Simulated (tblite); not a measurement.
Input of a run (GFN2-xTB geometry optimisation, gas phase (tblite 0.8.0)), started from a force field or distance geometry:
```
{"job": {"kind": "relax", "xc": "GFN2-xTB", "basis": "xTB"}, "charge": 0, "multiplicity": 1}
C      1.969000    -2.855600     1.051400
C      1.766500    -1.525700     1.003600
Cl     2.245100    -0.563900     2.369200
S      1.127100    -0.754300    -0.403600
C     -0.318200     0.096200     0.324200
C     -1.197600     0.753700    -0.764600
C     -0.498800     1.932100    -1.460900
C     -2.436700     1.231300    -0.131400
N     -3.419100     1.588200     0.365800
H      2.380500    -3.336900     1.931000
H      1.700900    -3.494000     0.212400
H      0.021600     0.851000     1.034500
H     -0.910700    -0.638900     0.885500
H     -1.454800     0.006600    -1.523700
H     -1.178100     2.419400    -2.171900
H      0.383900     1.606700    -1.999400
H     -0.187400     2.696300    -0.732000
```

Output (eV, eV/Å):
```
step      E/eV     max force
  0    -750.17330    1.937
  1    -750.16911    4.889
  2    -750.23392    1.301
  3    -750.24613    1.004
  4    -750.25713    0.195
  5    -750.26082    0.180
  6    -750.26527    0.236
  7    -750.26746    0.136
  8    -750.26929    0.107
  9    -750.27101    0.133
 10    -750.27268    0.156
 11    -750.27404    0.096
 12    -750.27510    0.078
 13    -750.27594    0.091
 14    -750.27670    0.087
 15    -750.27745    0.075
 16    -750.27819    0.066
 17    -750.27886    0.057
 18    -750.27938    0.056
 19    -750.27977    0.048
 20    -750.28012    0.049
 21    -750.28052    0.057
 22    -750.28099    0.070
 23    -750.28150    0.054
 24    -750.28198    0.062
 25    -750.28240    0.054
 26    -750.28280    0.048
 27    -750.28323    0.050
 28    -750.28366    0.055
 29    -750.28408    0.054
 30    -750.28447    0.051
 31    -750.28483    0.058
 32    -750.28515    0.041
 33    -750.28545    0.042
 34    -750.28576    0.046
 35    -750.28614    0.063
 36    -750.28662    0.068
 37    -750.28713    0.054
 38    -750.28767    0.068
 39    -750.28830    0.069
 40    -750.28911    0.110
 41    -750.29007    0.114
 42    -750.29093    0.070
 43    -750.29152    0.052
 44    -750.29190    0.042
 45    -750.29225    0.056
 46    -750.29255    0.042
 47    -750.29276    0.030
 48    -750.29293    0.030
 49    -750.29311    0.038
 50    -750.29332    0.050
 51    -750.29351    0.033
 52    -750.29367    0.029
 53    -750.29380    0.028
 54    -750.29392    0.027
 55    -750.29403    0.022
 56    -750.29410    0.021
 57    -750.29417    0.025
 58    -750.29428    0.034
 59    -750.29443    0.037
 60    -750.29460    0.034
 61    -750.29475    0.033
 62    -750.29493    0.036
 63    -750.29518    0.048
 64    -750.29552    0.065
 65    -750.29588    0.057
 66    -750.29614    0.045
 67    -750.29634    0.040
 68    -750.29657    0.045
 69    -750.29684    0.063
 70    -750.29704    0.047
 71    -750.29715    0.030
 72    -750.29724    0.034
 73    -750.29735    0.034
 74    -750.29754    0.081
 75    -750.29785    0.078
 76    -750.29814    0.046
 77    -750.29831    0.032
 78    -750.29853    0.044
 79    -750.29881    0.059
 80    -750.29907    0.045
 81    -750.29924    0.026
 82    -750.29935    0.029
 83    -750.29942    0.024
 84    -750.29950    0.031
 85    -750.29960    0.025
 86    -750.29972    0.025
 87    -750.29981    0.039
 88    -750.29997    0.050
 89    -750.30018    0.049
 90    -750.30040    0.031
 91    -750.30059    0.032
 92    -750.30073    0.037
 93    -750.30085    0.027
 94    -750.30096    0.021
 95    -750.30105    0.020
 96    -750.30112    0.024
 97    -750.30118    0.041
 98    -750.30126    0.029
 99    -750.30140    0.024
100    -750.30157    0.024
101    -750.30170    0.034
102    -750.30181    0.026
103    -750.30194    0.029
104    -750.30209    0.132
105    -750.30229    0.058
106    -750.30244    0.039
107    -750.30251    0.019
108    -750.30252    0.022
109    -750.30254    0.009
```

Q: Summarise the run.

A: The energy falls by 12.5 kJ/mol over 109 L-BFGS steps, the largest force on an atom goes from 1.94 to 0.009 eV/Å, and the atoms move by 0.329 Å rms after alignment. The bond that changes most is C2–S4 (vinylic C–Cl carbon to sulfide sulfur), which lengthens by 0.036 Å. Bonds longer at the end by more than 0.005 Å: 2 of 16; shorter: 10. Among the angles that change most is C1–C2–Cl3, from 118.5° to 121.4°. Among the dihedrals that turn most is Cl3–C2–S4–C5, from -59° to -29°. The energy rose by more than 1e-5 eV at step 1.

Q: What are the final bond lengths?

A: C1=C2 1.325 Å, C2–Cl3 1.733 Å, C2–S4 1.763 Å, S4–C5 1.835 Å, C5–C6 1.529 Å, C6–C7 1.531 Å, C6–C8 1.447 Å, C8≡N9 1.143 Å, C1–H10 1.075 Å, C1–H11 1.075 Å, C5–H12 1.090 Å, C5–H13 1.091 Å, C6–H14 1.097 Å, C7–H15 1.087 Å, C7–H16 1.087 Å, C7–H17 1.088 Å. Numbering counts from 1 in the input's order; the species is `C=C(Cl)SC[C@H](C)C#N`.

On one thread of an Intel Xeon Platinum 8259CL at 2.50 GHz, shared host with 48 logical CPUs at a one-minute load of 39, this took 1.9 s of wall time.

Its GFN2-xTB frequencies are all real (lowest 19 cm⁻¹). One conformer, not necessarily the lowest. 3 starts were optimised and ended at 0.00, 0.06 and 1.73 kcal/mol (GFN2-xTB); the lowest of these is shown.

All values are computed, not measured.
